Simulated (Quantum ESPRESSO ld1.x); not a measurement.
Results of a calculation; reference values are marked as such.
Cm, 96 electrons, occupied as [Rn] 5f7 7s2 7p1 (not the ground configuration). Level of theory: scalar-relativistic Kohn-Sham, LDA (Slater exchange, VWN5 correlation), spin-polarised, spherical densities, point nucleus; open shells are filled with parallel spins first (ld1.x of Quantum ESPRESSO 7.5).

Normalised radial functions P(r) = r R(r), r in bohr:

```
   r/bohr * 7s up (the largest magnitude, 0.61, reaches the edge; | marks zero)
 0.001201                             |*
 0.001424                             |*
 0.001671                             | *
 0.001981                             | *
 0.002348                             | *
 0.002755                             | *
 0.003265                             | *
 0.003832                             | *
 0.004542                             | *
 0.005384                             | *
 0.006318                             | *
 0.007489                             | *
 0.008877                             |*
  0.01042                             |*
  0.01235                             |*
  0.01449                             *
  0.01717                            *|
  0.02036                           * |
  0.02389                           * |
  0.02832                          *  |
  0.03323                          *  |
  0.03939                          *  |
  0.04668                           * |
  0.05478                            *|
  0.06494                             |*
  0.07697                             |  *
  0.09032                             |   *
   0.1071                             |   *
   0.1256                             |  *
   0.1489                             *
   0.1765                          *  |
   0.2071                        *    |
   0.2455                       *     |
    0.291                          *  |
   0.3415                             |*
   0.4048                             |     *
    0.475                             |       *
   0.5631                             |      *
   0.6674                             | *
   0.7832                        *    |
   0.9283                  *          |
    1.089                *            |
    1.291                   *         |
    1.531                           * |
    1.796                             |       *
    2.129                             |                *
    2.524                             |                       *
    2.961                             |                          *
     3.51                             |                         *
    4.119                             |                     *
    4.882                             |                *
    5.787                             |          *
    6.791                             |     *
     8.05                             |  *
    9.542                             |*
     11.2                             *
    13.27                             *
    15.57                             *
    18.46                             *
```

7s up: eigenvalue -6.343 eV, 6 radial nodes at r = 0.0142, 0.0590, 0.152, 0.331, 0.696, 1.59 bohr, <r> = 3.58 bohr, 90 % of the charge inside 5.23 bohr.

The calculation behind this needed 2.3 s of wall time on one thread (processor not recorded).
